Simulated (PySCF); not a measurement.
# Effect of structural changes

Method used: PySCF, GIAO PBE/pcSseg-1 magnetisability, rotational g tensor and spin-rotation constants, non-relativistic, gas phase. Geometry: GFN2-xTB.

Each molecule in one low-energy conformer. The parent is CC([SeH])(C=O)C=O.

The calculation is non-relativistic, which matters for the atoms heavier than Zn.

(1) Order by isotropic susceptibility, lowest first.
A. O=CC([SeH])(C=O)CS
B. N#CCC([SeH])(C=O)C=O
C. CC([SeH])(C=O)C=O
D. C=NCC([SeH])(C=O)C=O
E. O=CC([SeH])(C=O)CCF

## Answers

(1) A (-87), E (-81), B (-78), D (-74), C (-67).

All values:
| molecule | change | χ, cgs (10⁻⁶ cm³/mol) | magnetisability anisotropy (10⁻³⁰ J/T²) |
| --- | --- | --- | --- |
| CC([SeH])(C=O)C=O | base | -67.2 | 436 |
| C=NCC([SeH])(C=O)C=O | H on C replaced by N=CH2 | -73.8 | 339 |
| N#CCC([SeH])(C=O)C=O | H on C replaced by CN | -77.9 | 359 |
| O=CC([SeH])(C=O)CS | H on C replaced by SH | -86.9 | 400 |
| O=CC([SeH])(C=O)CCF | H on C replaced by CH2F | -81.1 | 282 |

Run times: 5 timed runs behind this (inputs of 13 to 16 atoms) took 30 to 69 s of wall time each (median 48 s), on one thread of Arm Neoverse V1 or Intel Xeon 6975P-C. The hosts were shared, so the times are rough.
